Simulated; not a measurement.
The numbers below are computed, except where a source is named.
Ionisation ladder of beryllium, from Be I to Be IV. Each ion is in the ground configuration listed by NIST, and IE = E(next ion) - E(this ion), with E = 0 for the bare nucleus. Level of theory: non-relativistic Kohn-Sham, LDA (Slater exchange, Perdew-Wang correlation), spin-unpolarised, spherical densities, point nucleus (a radial shooting solver on a logarithmic mesh with Libxc functionals).

[
 {"species": "Be I", "configuration": "[He] 2s2", "E (hartree)": "-14.44647", "IE, Delta-SCF (eV)": "9.512", "-e(HOMO) (eV)": "5.599", "HOMO": "2s", "<r> HOMO (bohr)": "2.62", "IE, NIST (eV)": "9.323", "kind": "exp.", "error (eV)": "+0.189"},
 {"species": "Be II", "configuration": "[He] 2s1", "E (hartree)": "-14.09693", "IE, Delta-SCF (eV)": "17.770", "-e(HOMO) (eV)": "13.638", "HOMO": "2s", "<r> HOMO (bohr)": "2.30", "IE, NIST (eV)": "18.211", "kind": "exp.", "error (eV)": "-0.441"},
 {"species": "Be III", "configuration": "[He]", "E (hartree)": "-13.44391", "IE, Delta-SCF (eV)": "156.89", "-e(HOMO) (eV)": "130.78", "HOMO": "1s", "<r> HOMO (bohr)": "0.421", "IE, NIST (eV)": "153.90", "kind": "theory", "error (eV)": "+3.0"},
 {"species": "Be IV", "configuration": "1s1", "E (hartree)": "-7.67831", "IE, Delta-SCF (eV)": "208.94", "-e(HOMO) (eV)": "183.60", "HOMO": "1s", "<r> HOMO (bohr)": "0.387", "IE, NIST (eV)": "217.72", "kind": "theory", "error (eV)": "-8.8"}
]

Reference values: NIST Atomic Spectra Database (exp. = measured, semi-emp. = semi-empirical, theory = theoretical value adopted there). The ionisation energy per charge of the ion left behind rises most, in proportion, at Be III ([He]), from 8.885 to 52.297 eV. Spin polarisation and multiplet splitting are left out, so open shells lie too high by an amount that depends on their filling.

Beside tabulated values, note that spin-unpolarised runs miss the spin-polarisation part of the exchange energy of open shells.

Timing: 4 timed runs behind this took 0.02 to 3.5 s of wall time each, on one thread (processor not recorded).
